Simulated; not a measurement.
Po36+, configuration [Kr] 4d10 4f2. Method: scalar-relativistic Kohn-Sham, SCAN, spin-polarised, spherical densities, finite nucleus; open shells are filled with parallel spins first (spin-orbit coupling, left out, can overturn this in heavy ions); meta-GGA in the generalised Kohn-Sham scheme; Fermi nuclear charge, rms radius 5.5628 fm; computed with a radial shooting solver on a logarithmic mesh with Libxc functionals.

Unscreened Slater integrals over Kohn-Sham orbitals (cm^-1). They are taken over the spin-up orbitals.

integral    value
F0(4f,4f)  567710
F2(4f,4f)  302940
F4(4f,4f)  198280
F6(4f,4f)  145280
F0(4f,4d)  543310
F2(4f,4d)  271910
F4(4f,4d)  176930
G1(4f,4d)  281640
G3(4f,4d)  193810
G5(4f,4d)  142270
F0(4f,4p)  545840
F2(4f,4p)  276950
G2(4f,4p)  222170
G4(4f,4p)  162630
F0(4f,4s)  560150
G3(4f,4s)  199900
F0(4d,4d)  530600
F2(4d,4d)  271060
F4(4d,4d)  184360
F0(4d,4p)  532270
F2(4d,4p)  273570
G1(4d,4p)  341650
G3(4d,4p)  218360
F0(4d,4s)  544210
G2(4d,4s)  272520
F0(4p,4p)  535280
F2(4p,4p)  279590
F0(4p,4s)  547140
G1(4p,4s)  369250
F0(4s,4s)  560310

Derived for the open shells (J is the average intra-shell exchange parameter used in DFT+U). 4f: F4/F2 = 0.655, F6/F2 = 0.480, J = (286 F2 + 195 F4 + 250 F6)/6435 = 25120 cm^-1.

The calculation behind this took 0.19 s (wall time) on one thread (processor not recorded).
